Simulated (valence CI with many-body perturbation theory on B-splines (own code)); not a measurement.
**Sensitivity of CI+MBPT for Th67+**

Computed by relativistic CI+MBPT: five valence electrons over a frozen Dirac-Fock core [Ar], a basis of 6 s, 6 p, 5 d, 5 f, 1 g functions for each j, with the one-electron correlation potential Σ1, the two-electron term Σ2, the three-electron term Σ3, Breit, model QED; selected CI, second order for the rest (own B-spline code, finite nucleus).

No measured spectrum was set against this ion. As an estimate, large intervals hold to a few tenths of a per cent, small ones and those within an open d or f shell to about a per cent. The list stops below the first excitations out of the core. Only levels of the ground parity were solved; by the run's estimate the other parity begins above the list, which can be wrong where configurations are misplaced.

The reference run has the lowest level (3d3/2^4 3d5/2) J=5/2 and an ionisation energy of 7814.75 eV. Its largest variational space holds 10000 state functions.

Levels are named by their leading jj configuration (3d3/2^4 stands for four electrons in 3d with j = 3/2), which in mixed levels can hold well under half, so a name can repeat and another be missing. Letters in brackets count levels of one name in rising energy.

Changed runs:
A. size limit of the variational space 10000 → 6000
B. logarithmic knot step 0.27 → 0.4
C. QED terms on → off
D. start configuration 3d5 → 4d5 (bad on purpose)

Excitation energies of the reference run in cm⁻¹, and shifts in cm⁻¹:

```csv
Level,Reference,A,B,C
(3d3/2^3 3d5/2^2) J=5/2 [a],1319620,-23,-2.9,-3637
(3d3/2^3 3d5/2^2) J=7/2 [a],1429750,+110,-2.9,-3623
(3d3/2^3 3d5/2^2) J=11/2,1433550,-67,-2.8,-3627
(3d3/2^3 3d5/2^2) J=3/2 [a],1457230,-62,-2.7,-3625
(3d3/2^3 3d5/2^2) J=9/2,1501940,+162,-2.8,-3637
(3d3/2^3 3d5/2^2) J=5/2 [b],1549380,+55,-2.7,-3645
(3d3/2^3 3d5/2^2) J=7/2 [b],1590670,+192,-2.9,-3633
(3d3/2^3 3d5/2^2) J=1/2,1607820,-140,-2.8,-3690
(3d3/2^3 3d5/2^2) J=3/2 [b],1797910,-60,-2.1,-3688
Ionisation energy (eV),7814.75,-0.018,-0.0044,-0.0092
```

Run D: It gave no result: the start configuration must fill the lowest shells above the core. The program said: "4d is not the lowest shell of its kind above the core".

Timing: 4 of the runs behind this took 29 to 34 s of wall time each, on one thread of Arm Neoverse N1. The hosts were shared, so the times are rough.
